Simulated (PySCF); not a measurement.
Job file and geometry (Å, from GFN2-xTB) of an NMR shielding run on SMILES C[CH2][Ge@@H]([Br])[CH2][SiH3], C$_{3}$H$_{11}$BrGeSi, GIAO PBE0/pcSseg-1 NMR shielding, non-relativistic, gas phase in PySCF; density fitting, a coarse starting grid and PySCF grid level 2 are the driver's defaults:

```
$ OMP_NUM_THREADS=1 python probes_run.py task.json out

{"job": {"kind": "nmr", "xc": "PBE0", "basis": "pcSseg-1"}, "charge": 0, "multiplicity": 1}
C      2.222230     0.493016     0.306160
C      1.296160    -0.489239     1.006765
Ge    -0.021838    -1.319981    -0.240908
Br    -1.348440    -2.715960     1.015711
C     -1.211365    -0.069785    -1.223285
Si    -2.111489     1.176764    -0.100363
H      2.778677    -0.002130    -0.488124
H      1.656187     1.312638    -0.134132
H      2.937727     0.912446     1.011699
H      1.882508    -1.282662     1.476647
H      0.748245     0.017799     1.804573
H      0.668198    -2.291447    -1.214580
H     -1.939355    -0.657223    -1.783811
H     -0.599359     0.457234    -1.954079
H     -2.910236     2.046892    -0.963854
H     -1.100900     1.963989     0.616794
H     -2.953948     0.459678     0.854878
```

Task: Write the output of this run.

Result: 
```
coarse grid: 63896 points
cycle   1  E = -5060.1911193645  dE = -1.716e+00  |g| = 1.160e+00  |ddm| = 3.748e+00
cycle   2  E = -5060.1489595799  dE =  4.216e-02  |g| = 1.073e+00  |ddm| = 1.175e+00
cycle   3  E = -5060.2834745991  dE = -1.345e-01  |g| = 1.956e-01  |ddm| = 8.143e-01
cycle   4  E = -5060.2891903124  dE = -5.716e-03  |g| = 3.057e-02  |ddm| = 1.595e-01
cycle   5  E = -5060.2892967254  dE = -1.064e-04  |g| = 6.653e-03  |ddm| = 2.580e-02
cycle   6  E = -5060.2893066372  dE = -9.912e-06  |g| = 1.780e-03  |ddm| = 7.405e-03
final grid: 130760 points
cycle   7  E = -5060.2892910592  dE =  6.009e-07  |g| = 2.410e-03  |ddm| = 4.455e-03
cycle   8  E = -5060.2892894146  dE =  1.645e-06  |g| = 3.438e-03  |ddm| = 5.304e-03
cycle   9  E = -5060.2892925858  dE = -3.171e-06  |g| = 9.752e-05  |ddm| = 3.193e-03
cycle  10  E = -5060.2892925883  dE = -2.512e-09  |g| = 2.184e-05  |ddm| = 1.265e-04
cycle  11  E = -5060.2892925884  dE = -1.046e-10  |g| = 2.855e-06  |ddm| = 1.639e-05
converged SCF energy = -5060.2892925884

GIAO shielding tensors (ppm)
atom      isotropic    diamagn.    paramagn.     s11        s22        s33       span
  0 C      176.324     248.103     -71.779    169.110    171.233    188.629     19.519
  1 C      166.112     251.037     -84.925    147.535    164.468    186.332     38.797
  2 Ge    1291.383    2755.710   -1464.327   1174.814   1342.787   1356.548    181.733
  3 Br    2735.048    3124.867    -389.819   2573.047   2750.712   2881.386    308.339
  4 C      188.615     255.986     -67.371    176.159    188.360    201.327     25.168
  5 Si     427.864     879.562    -451.699    410.079    412.639    460.873     50.793
  6 H       30.670      30.072       0.598     25.709     28.924     37.378     11.669
  7 H       30.671      31.899      -1.229     24.842     31.097     36.073     11.231
  8 H       30.217      28.194       2.023     24.889     26.893     38.869     13.980
  9 H       30.142      30.181      -0.039     24.067     30.068     36.290     12.223
 10 H       30.090      32.174      -2.085     25.707     29.868     34.694      8.987
 11 H       25.772      28.668      -2.896     18.591     21.259     37.465     18.874
 12 H       31.188      30.005       1.183     25.731     28.812     39.021     13.290
 13 H       31.405      32.460      -1.055     25.780     28.314     40.121     14.341
 14 H       27.600      28.405      -0.805     23.673     24.758     34.369     10.696
 15 H       27.750      30.033      -2.283     23.249     27.576     32.424      9.175
 16 H       27.495      29.121      -1.626     22.759     27.933     31.794      9.035
```

Relativistic effects, spin–orbit coupling among them, are left out; they matter for Br, Ge and for the light atoms bonded to it.

Size and cost of the density-fitted run: 212 basis functions, 80 s wall time on 1 thread of an Arm Neoverse N1, shared host; peak memory 0.91 GiB.
